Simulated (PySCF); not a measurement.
## Bonding in CF3C≡CCF3

Species: CF3C≡CCF3, C4F6.
Numbering: `[F:1][C:2]([F:3])([F:4])[C:5]#[C:6][C:7]([F:8])([F:9])[F:10]`

Geometry (GFN2-xTB, Å), atoms numbered from 1 in this order:
```xyz
10
C4F6 angstrom
F      2.639    0.794   -0.686
C      2.060   -0.106    0.113
F      2.493    0.122    1.355
F      2.502   -1.312   -0.251
C      0.598   -0.028    0.033
C     -0.596    0.031   -0.038
C     -2.059    0.107   -0.118
F     -2.635   -0.789    0.687
F     -2.502    1.315    0.242
F     -2.492   -0.128   -1.359
```

Bond orders from the PBE0/pcSseg-1 density (PySCF). Geometry: GFN2-xTB; no solvent, vibrations or thermal averaging.

Q: How far do the computed orders between heavy atoms stray from the drawn ones?

A: The largest departure is 0.869, at C5–C6 (drawn triple, 2.131). Drawn double or triple, more than 0.30 short of the drawn order: C5–C6 (2.131).

Q: Give the Mayer order of every bond, beside its length.

A: 
| bond | drawn as | length (Å) | Mayer order |
| --- | --- | --- | --- |
| F1–C2 | single | 1.335 | 0.987 |
| C2–F3 | single | 1.335 | 0.986 |
| C2–F4 | single | 1.335 | 0.987 |
| C2–C5 | single | 1.467 | 1.120 |
| C5–C6 | triple | 1.198 | 2.131 |
| C6–C7 | single | 1.467 | 1.120 |
| C7–F8 | single | 1.335 | 0.987 |
| C7–F9 | single | 1.335 | 0.987 |
| C7–F10 | single | 1.335 | 0.986 |

By pair of heavy elements: C–F: all 6 within 0.02 of one another (0.986 to 0.987). C–C: lowest C2–C5 and C6–C7 (1.120, 1.467 Å), highest C5–C6 (2.131, 1.198 Å). Bonds named together lie within 0.004.

Q: Sum the orders of all bonds at each heavy atom with more than one neighbour and set the sums beside the valence in the SMILES.

A: C2 4.080 (drawn 4), C5 3.251 (drawn 4), C6 3.251 (drawn 4), C7 4.080 (drawn 4). Orders between atoms that aren't bonded are not in these sums.

The Mayer order sums products of elements of PS (density times overlap matrix) between the two atoms' basis functions, so it depends on the basis set.

Run time: the PBE0/pcSseg-1 NMR shielding run behind this (10 atoms in its input) needed 19 s of wall time on one thread (processor not recorded).
